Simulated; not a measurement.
Species: Fm. Configuration: [Rn] 5f12 7s2 (the NIST ground configuration). All-electron calculation, scalar-relativistic Kohn-Sham, PBE, spin-polarised, spherical densities, finite nucleus; open shells are filled with parallel spins first (spin-orbit coupling, left out, can overturn this in heavy ions); Fermi nuclear charge, rms radius 5.89 fm (estimated from 0.836 A^(1/3) + 0.57 fm). Program: a radial shooting solver on a logarithmic mesh with Libxc functionals.

Unscreened Slater integrals over Kohn-Sham orbitals (cm^-1). They are taken over the spin-up orbitals.

integral    value
F0(7s,7s)   51678
F0(7s,5f)   66385
G3(7s,5f)  3143.0
F0(7s,6p)   64588
G1(7s,6p)  6062.1
F0(5f,5f)  180990
F2(5f,5f)   88408
F4(5f,5f)   57384
F6(5f,5f)   42032
F0(5f,6p)  140290
F2(5f,6p)   60145
G2(5f,6p)   38956
G4(5f,6p)   28557
F0(6p,6p)  123260
F2(6p,6p)   66940

Derived for the open shells (J is the average intra-shell exchange parameter used in DFT+U). 5f: F4/F2 = 0.649, F6/F2 = 0.475, J = (286 F2 + 195 F4 + 250 F6)/6435 = 7301 cm^-1.

The calculation behind this took 0.29 s of wall time on one thread (processor not recorded).
